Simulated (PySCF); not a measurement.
C3H9O2Si, charge +1, singlet, at a GFN2-xTB geometry (a state made from the parent by changing its charge); PySCF with CCSD(T)/STO-3G.

PySCF was given this input:
```python
from pyscf import gto, scf, cc

mol = gto.M(
    atom='''
C    -2.44274558   -1.08809767    0.03961529
O    -1.06054902   -0.77186697   -0.02059282
Si   -0.01313020    0.39409487    0.04503691
C    -0.26510611    2.22953289    0.26665799
O     1.48864637   -0.00330412   -0.09535812
C     2.39692074   -1.07912590   -0.27804020
H    -3.01003715   -0.46201065   -0.64712299
H    -2.54392873   -2.13406261   -0.24756349
H    -2.80999092   -0.95053070    1.05582965
H     0.08715848    2.78198290   -0.60481628
H    -1.31341876    2.48184224    0.42192258
H     0.30129935    2.60198311    1.12054823
H     3.10954147   -1.05419355    0.54588751
H     2.92172128   -0.91769704   -1.21926212
H     1.88228444   -2.03712884   -0.29773090
''',
    basis='sto-3g',
    charge=1,
    verbose=4,
)

mf = scf.RHF(mol)
mf.kernel()

mycc = cc.CCSD(mf, frozen=10)
mycc.kernel()
et = mycc.ccsd_t()
print('E(CCSD(T)) = %.10f' % (mycc.e_tot + et))
```

It wrote (shortened):

```
PySCF version 2.14.0

[INPUT] verbose = 4
[INPUT] num. atoms = 15
[INPUT] num. electrons = 56
[INPUT] charge = 1
[INPUT] spin (= nelec alpha-beta = 2S) = 0
[INPUT] symmetry False subgroup None
[INPUT] Mole.unit = angstrom
[INPUT] Symbol           X                Y                Z      unit          X                Y                Z       unit  Magmom
[...]
nuclear repulsion = 315.021430954315
number of shells = 29
number of NR pGTOs = 129
number of NR cGTOs = 43
basis = sto-3g
ecp = {}

******** <class 'pyscf.scf.hf.RHF'> ********
method = RHF
initial guess = minao
damping factor = 0
level_shift factor = 0
DIIS = <class 'pyscf.scf.diis.CDIIS'>
diis_start_cycle = 1
diis_space = 8
diis_damp = 0
SCF conv_tol = 1e-09
SCF conv_tol_grad = None
SCF max_cycles = 50
direct_scf = True
direct_scf_tol = 1e-13
Set gradient conv threshold to 3.16228e-05
Initial guess from minao.
init E= -551.58397824073
[...]
cycle= 1 E= -550.504200935064  delta_E= 1.08  |g|= 0.557  |ddm|= 4.55
[...]
cycle= 2 E= -550.60757423564  delta_E= -0.103  |g|= 0.206  |ddm|= 1.02
[...]
cycle= 3 E= -550.62041578833  delta_E= -0.0128  |g|= 0.0296  |ddm|= 0.283
[...]
cycle= 4 E= -550.620862891359  delta_E= -0.000447  |g|= 0.0049  |ddm|= 0.0653
[...]
cycle= 5 E= -550.620873025618  delta_E= -1.01e-05  |g|= 0.000698  |ddm|= 0.00929
[...]
cycle= 6 E= -550.620873309835  delta_E= -2.84e-07  |g|= 0.000213  |ddm|= 0.00178
[...]
cycle= 7 E= -550.620873336241  delta_E= -2.64e-08  |g|= 8.46e-05  |ddm|= 0.000482
[...]
cycle= 8 E= -550.620873341144  delta_E= -4.9e-09  |g|= 2.36e-05  |ddm|= 0.000228
[...]
cycle= 9 E= -550.620873341816  delta_E= -6.72e-10  |g|= 8.9e-06  |ddm|= 9.39e-05
[...]
Extra cycle  E= -550.620873341878  delta_E= -6.15e-11  |g|= 4.12e-06  |ddm|= 2.18e-05
converged SCF energy = -550.620873341878

******** <class 'pyscf.cc.ccsd.CCSD'> ********
CC2 = 0
CCSD nocc = 18, nmo = 33
frozen orbitals 10
max_cycle = 50
direct = 0
conv_tol = 1e-07
conv_tol_normt = 1e-05
diis_space = 6
diis_start_cycle = 0
diis_start_energy_diff = 1e+09
Init t2, MP2 energy = -550.899096204879  E_corr(MP2) -0.278222863001677
Init E_corr(CCSD) = -0.278222863013968
cycle = 1  E_corr(CCSD) = -0.315758541162888  dE = -0.0375356781  norm(t1,t2) = 0.099014
cycle = 2  E_corr(CCSD) = -0.338528423963145  dE = -0.0227698828  norm(t1,t2) = 0.0324588
cycle = 3  E_corr(CCSD) = -0.341599716302931  dE = -0.00307129234  norm(t1,t2) = 0.0177248
cycle = 4  E_corr(CCSD) = -0.347421032264854  dE = -0.00582131596  norm(t1,t2) = 0.00767201
cycle = 5  E_corr(CCSD) = -0.347156803589392  dE = 0.000264228675  norm(t1,t2) = 0.00152993
cycle = 6  E_corr(CCSD) = -0.347057188904481  dE = 9.96146849e-05  norm(t1,t2) = 0.000488759
cycle = 7  E_corr(CCSD) = -0.347045567674031  dE = 1.16212304e-05  norm(t1,t2) = 0.000151068
cycle = 8  E_corr(CCSD) = -0.347042322637854  dE = 3.24503618e-06  norm(t1,t2) = 5.6705e-05
cycle = 9  E_corr(CCSD) = -0.347043959425726  dE = -1.63678787e-06  norm(t1,t2) = 2.58286e-05
cycle = 10  E_corr(CCSD) = -0.34704341152486  dE = 5.47900866e-07  norm(t1,t2) = 1.23629e-05
cycle = 11  E_corr(CCSD) = -0.347044193714692  dE = -7.82189832e-07  norm(t1,t2) = 3.90055e-06
cycle = 12  E_corr(CCSD) = -0.347044028284739  dE = 1.65429953e-07  norm(t1,t2) = 1.41091e-06
cycle = 13  E_corr(CCSD) = -0.347044004123147  dE = 2.41615924e-08  norm(t1,t2) = 5.39382e-07
CCSD converged
E(CCSD) = -550.9679173460008  E_corr = -0.3470440041231468
CCSD(T) correction = -0.0115314964079289
E(CCSD(T)) = -550.9794488424
```
